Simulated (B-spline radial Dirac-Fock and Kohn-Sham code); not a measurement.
**Form factor and incoherent scattering function of Fm²⁴⁺**

System: Fm²⁴⁺ in the configuration [Xe] 4f14 5d8.

Calculated with a radial B-spline solver, using relativistic Hartree-Fock (Dirac-Fock) wave functions, averaged over the configuration. f₀ is the Fourier transform of the spherical electron density, S the Waller-Hartree incoherent function, and s = sin θ/λ. The electron scattering factor follows from the Mott-Bethe formula f_e = 0.023934 Å⁻¹·(Z − f₀)/s².

```csv
s (Å⁻¹),f₀,S,f_e (Å)
0,76.000,0.000,–
0.05,75.798,0.166,231.703
0.1,75.197,0.652,59.363
0.15,74.217,1.430,27.426
0.2,72.888,2.456,16.223
0.25,71.247,3.676,11.011
0.3,69.343,5.036,8.153
0.35,67.226,6.485,6.403
0.4,64.950,7.980,5.243
0.45,62.567,9.487,4.424
0.5,60.127,10.987,3.817
0.6,55.252,13.918,2.975
0.7,50.612,16.744,2.412
0.8,46.383,19.471,2.005
0.9,42.635,22.095,1.695
1,39.359,24.591,1.451
1.1,36.498,26.929,1.256
1.2,33.975,29.088,1.097
1.4,29.666,32.876,0.859
1.6,26.032,36.088,0.692
1.8,22.922,38.923,0.569
2,20.317,41.516,0.477
2.5,15.885,47.280,0.322
3,13.479,52.137,0.230
3.5,11.806,56.011,0.172
4,10.269,58.972,0.134
5,7.579,63.089,0.088
6,5.883,65.911,0.063
```

f₀ starts at the number of electrons, 76, and has fallen to half at s ≈ 1.05 Å⁻¹. The sum of ⟨r²⟩ over the electrons is 11.01 bohr². For an ion f_e diverges as s goes to zero, because of the net charge.
